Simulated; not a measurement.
A set of 12 reactions (redistribution), with CCSD(T)/CBS values in kJ/mol:

| reaction | ΔE |
| --- | --- |
| `[CH3][W](=[O])(=[O])[F]` + `C=[CH][SnH2][CH3]` → `[CH3][W]([CH3])(=[O])=[O]` + `C=[CH][SnH2][F]` | 68.0 |
| `CN[SiH](N)O` + `[Cl][Al]([Br])[Br]` → `CN[SiH](O)Br` + `[NH2][Al]([Cl])[Br]` | 21.3 |
| `[SiH3][SeH]` + `C[O][GaH][O]C` → `C[O][GaH][SeH]` + `CO[SiH3]` | -75.1 |
| `C=C1O[Si]1(C)N` + `O[SiH](S)[SiH2][SiH3]` → `C=C1O[Si]1(C)S` + `N[SiH](O)[SiH2][SiH3]` | 8.5 |
| `COB(C)OC` + `[Na][SH]` → `COB(S)OC` + `[CH3][Na]` | 145.6 |
| `[OH][Ti]([F])([Cl])[Cl]` + `N[SiH2]CBS` → `[OH][Ti]([F])([SH])[Cl]` + `N[SiH2]CBCl` | 48.9 |
| `[F][GeH]` + `FB1CC1` → `[GeH2]` + `FB1CC1F` | 217.5 |
| `O[SiH2]C(O)(F)F` + `C[SiH](F)[GeH3]` → `C[SiH](F)[SiH2]O` + `O[C](F)(F)[GeH3]` | 53.0 |
| `[CH3][Ga]([F])[SiH3]` + `[CH3][AlH][OH]` → `[CH3][GaH][SiH3]` + `[CH3][Al]([OH])[F]` | -85.9 |
| `P[SeH]` + `BN([SiH3])CC` → `CCN([SiH3])P` + `B[SeH]` | 79.3 |
| `C[C@H](F)[Si@H](F)Cl` + `BCB` → `BC[SiH](F)Cl` + `BC(C)F` | -18.2 |
| `C[SiH2]N[SiH](O)O` + `F[Si]1(Cl)BN1` → `O[SiH](O)N[SiH2]Cl` + `C[Si]1(F)BN1` | -18.4 |

Computed with an electronic-structure code on PBE0-D4/def2-TZVP structures; ΔE is electronic, products minus reactants. CCSD(T)/CBS adds triple-zeta CCSD(T) − MP2 to the extrapolated MP2 energy (def2 sets, frozen cores). Functionals use def2-TZVPP. B3LYP here is the variant with VWN-RPA as its local correlation; programs differ in this. Elements past krypton have def2 core potentials. For Br, Ga, Ge, Na, Se, Sn, Ti, W outer-core shells are correlated without core-valence functions, which leaves a few kJ/mol of doubt a bond. Scalar relativity is left out up to krypton. One conformer a species, not always the lowest.

(1) Give the mean, mean absolute and largest difference (level minus CCSD(T)/CBS, kJ/mol) for: PBE-D4, r2SCAN-D4, PBE0-D4, ωB97X-V, B2PLYP, PBE, r2SCAN, B3LYP, MP2/def2-TZVPP, CCSD(T)/def2-TZVPP, HF/def2-QZVPP, SCS-MP2/def2-QZVPP, MP2/CBS(def2), CCSD/CBS(def2). (An estimate is asked.)

The largest T1 diagnostic in the set is 0.025, for `[OH][Ti]([F])([SH])[Cl]` (customary mark 0.02).

CCSD(T)/CBS is a level of theory with its own doubt, and the functionals carry their triple-zeta basis error, so these figures describe this set and don't rank the functionals.

Results:

(1) Computed: 
| level | mean | mean absolute | largest |
| --- | --- | --- | --- |
| PBE-D4 | -0.9 | 5.9 | -19.1 |
| r2SCAN-D4 | 0.6 | 2.2 | 4.2 |
| PBE0-D4 | -0.3 | 3.0 | -9.2 |
| ωB97X-V | 0.6 | 2.4 | 7.4 |
| B2PLYP | 0.2 | 2.1 | -6.5 |
| PBE | -0.4 | 5.8 | -17.2 |
| r2SCAN | 0.7 | 2.2 | 4.4 |
| B3LYP | 0.1 | 2.9 | 9.2 |
| MP2/def2-TZVPP | 0.2 | 2.5 | 8.5 |
| CCSD(T)/def2-TZVPP | -0.5 | 1.9 | -5.3 |
| HF/def2-QZVPP | 1.5 | 6.6 | 27.0 |
| SCS-MP2/def2-QZVPP | 0.4 | 1.4 | 7.8 |
| MP2/CBS(def2) | 0.7 | 2.3 | 13.8 |
| CCSD/CBS(def2) | 0.3 | 1.4 | 5.8 |

Wall-clock times of runs on species here (3 to 15 atoms): PBE-D4/def2-TZVPP single point (48 runs), 0.6 to 14 s each on 2 to 4 threads, plus one NVIDIA H100 GPU for 6 of the runs; r2SCAN-D4/def2-TZVPP single point (48 runs), 1.1 to 13 s each on 2 to 4 threads, plus one NVIDIA H100 GPU for 6 of the runs; wB97X-V/def2-TZVPP single point (48 runs), 1.4 to 20 s each on 2 to 4 threads, plus one NVIDIA H100 GPU for 6 of the runs; MP2/def2-QZVPP single point (42 runs), 3.7 to 74 s each on 2 to 4 threads, plus one NVIDIA H100 GPU for 8 of the runs; PBE0-D4/def2-TZVP relaxation (48 runs), 2.7 s to 1.7 min each on 2 to 4 threads, plus one NVIDIA H100 GPU for 8 of the runs; PBE0-D4/def2-TZVP vibrational analysis (32 runs), 3 s to 11 min each on 2 to 4 threads. They ran on various AMD EPYC, Arm Neoverse and Intel Xeon processors (where recorded). Some hosts and some GPUs were shared, and the program was a development build.
